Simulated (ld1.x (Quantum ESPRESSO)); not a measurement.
Scattering properties, RRKJ potential for vanadium (V)

ld1.x (Quantum ESPRESSO) 7.5 input, shortened:

```
&input
   title='V', zed=23., rel=1, dft='WC', iswitch=3,
   config='[Ar] 3d3 4s1.5 4p0'
 /
 &inputp
   pseudotype=2, tm=.false., lloc=0,
   nlcc=.true., new_core_ps=.true.
 /
3
3P  2  1   6.00   0.00  1.65  1.65  0.0
3D  3  2   3.00   0.00  1.45  1.45  0.0
3S  1  0   2.00   0.00  1.15  1.15  0.0
 &test
   configts(1)='3s2 3p6 3d3 4s1.5 4p0'
 /
```

Occupied shells without a wave of their own: 4s. They enter only through the test configuration that unscreens the potential, and ld1.x also counts them in the model core charge.

The phase is arctan(r·u′/u) with u = r·R(r), unwrapped; energies in Ry, scanned from -7 to 5 Ry. A pole is an energy at which the radial function vanishes at the test radius. The pseudo phase is shifted by a multiple of π to meet the all-electron one at the reference energy, and phase errors are pseudo minus all-electron; the curves can meet again beyond the range given. Levels narrower than the energy grid can be missing from the lists of poles.

Q: For each channel, where are the poles, and over which energies does the pseudopotential scatter like the atom?

A:

| channel | radius (bohr) | reference energy (Ry) | poles, all-electron | poles, pseudo | unbroken range about the reference energy with phases within 0.05 rad | phase error 1 Ry above the reference energy (rad) |
| --- | --- | --- | --- | --- | --- | --- |
| s | 1.79 | -5.42 | -5.00 | -5.00 | below 0.2 | -0.001 |
| p | 1.79 | -3.50 | -2.90 | -2.90 | below 2.3 | -0.000 |
| d | 1.79 | -0.64 | 0.38 | 0.39 | below 3.4 | +0.003 |

ld1.x takes every shell without a wave as core, so the model core holds the 4s electrons as well and exchange and correlation see them twice. This cancels in the reference configuration, but the file is broken for other ones, and its errors say nothing about a proper core correction.

Phases in the s channel:

```csv
E (Ry),all-electron,pseudo
-7.00,1.225,1.224
-6.74,1.186,1.185
-6.48,1.122,1.121
-6.22,1.001,0.999
-5.96,0.682,0.679
-5.70,-0.399,-0.402
-5.44,-1.249,-1.249
-5.18,-1.492,-1.492
-4.92,-1.595,-1.595
-4.66,-1.653,-1.654
-4.40,-1.692,-1.693
-4.14,-1.721,-1.722
-3.88,-1.745,-1.746
-3.62,-1.765,-1.767
-3.36,-1.784,-1.786
-3.10,-1.801,-1.804
-2.84,-1.819,-1.822
-2.58,-1.836,-1.840
-2.32,-1.854,-1.859
-2.06,-1.873,-1.879
-1.80,-1.894,-1.901
-1.54,-1.917,-1.925
-1.28,-1.942,-1.952
-1.02,-1.970,-1.984
-0.76,-2.002,-2.020
-0.50,-2.040,-2.062
-0.24,-2.085,-2.114
0.02,-2.139,-2.178
0.28,-2.205,-2.258
0.54,-2.287,-2.360
0.80,-2.392,-2.494
1.06,-2.526,-2.669
1.32,-2.698,-2.891
1.58,-2.912,-3.154
1.84,-3.159,-3.430
2.10,-3.415,-3.680
2.36,-3.650,-3.884
2.62,-3.845,-4.042
2.88,-4.000,-4.163
3.14,-4.120,-4.256
3.40,-4.214,-4.329
3.66,-4.288,-4.387
3.92,-4.348,-4.435
4.18,-4.397,-4.474
4.44,-4.438,-4.508
4.70,-4.472,-4.536
4.96,-4.501,-4.561
```

Run time: the calculation behind this took 1.1 s of wall time on one thread (processor not recorded).
